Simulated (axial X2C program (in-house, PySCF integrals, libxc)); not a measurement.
TsH: from the spin-free to the two-component result

All values were computed with an axial X2C code built on PySCF integrals. Spin-free means the one-electron spin-free X2C Hamiltonian; two-component (2c) means X2C with spin–orbit coupling and atomic mean-field two-electron Coulomb and Gaunt terms, so the difference of the two also holds small scalar two-electron terms. Basis: Ts dyall-cv3z [14s16p11d8f1g], H dyall-v3z [6s2p1d] (cores contracted in-house); Gaussian nuclei, density fitting, unrestricted open shells. Masses: Ts 294 u (mass number), H 1.008 u.

Spin-free state: M_S = 0, Λ = 0 (closed shell); fragments Ts + H.

```json
{"level": "PBE0", "Re (Å)": "1.807", "ωe (cm⁻¹)": "2018.7", "De (eV)": "2.771", "μ (D)": "-0.55"}
{"level": "HF", "Re (Å)": "1.795", "ωe (cm⁻¹)": "2092.8", "De (eV)": "1.640", "μ (D)": "-0.70"}
{"level": "MP2", "Re (Å)": "1.802", "ωe (cm⁻¹)": "2059.7", "De (eV)": "2.610", "μ (D)": "n/a"}
{"level": "CCSD", "Re (Å)": "1.815", "ωe (cm⁻¹)": "1985.5", "De (eV)": "2.709", "μ (D)": "n/a"}
{"level": "CCSD(T)", "Re (Å)": "1.817", "ωe (cm⁻¹)": "1972.5", "De (eV)": "2.757", "μ (D)": "n/a"}
{"level": "r2SCAN0", "Re (Å)": "1.801", "ωe (cm⁻¹)": "2047.7", "De (eV)": "2.715", "μ (D)": "-0.54"}
```

Correlated methods: 8 electrons correlated (number of frozen shells: Ts 6 s, 5 p, 4 d, 2 f; H none), 178 virtual spin orbitals or spinors in MP2, 88 natural virtuals in coupled cluster.

Dipoles are positive if H is the positive end.

Two-component determinant lowest at the distance of the search:

Ω = 0 (closed shell); fragments Ts + H.

```csv
level,Re (Å),ωe (cm⁻¹),De (eV),μ (D)
PBE0,1.963,1550.3,1.773,-1.97
HF,1.971,1562.0,0.662,-2.60
MP2,1.955,1593.3,1.551,n/a
CCSD,1.982,1503.7,1.725,n/a
CCSD(T),1.985,1485.2,1.770,n/a
r2SCAN0,1.952,1580.2,1.759,-1.94
```

**Question.** From the two tables, how do the constants change at the CCSD(T) level (2c against spin-free)?

**Answer.** At the CCSD(T) level Re increases by 0.168 Å and ωe falls by 487.3 cm⁻¹; De changes by -0.987 eV.

Occupations by symmetry block were frozen at the best pattern of an incomplete PBE0 search. Closed shells are restricted here (equal orbitals for both partners); the stretched side of such a curve lies too high. De is counted from the lowest determinant-based energies of the atoms at the same level, without counterpoise correction. CCSD and (T) use frozen natural virtuals with an MP2 correction for the truncation; (T) itself is uncorrected, so its De runs slightly low. Without a current term, density functionals place determinants with orbital angular momentum somewhat too high. With the outer-core shells frozen, correlated bond lengths of heavy atoms tend to come out a few hundredths of an ångström too long.

Timing: 10 timed runs behind this (inputs of 2 atoms) took 1.9 to 23 s of wall time each (median 4.8 s), on one thread of Intel Xeon at 2.3 GHz. The hosts were shared, so the times are rough.
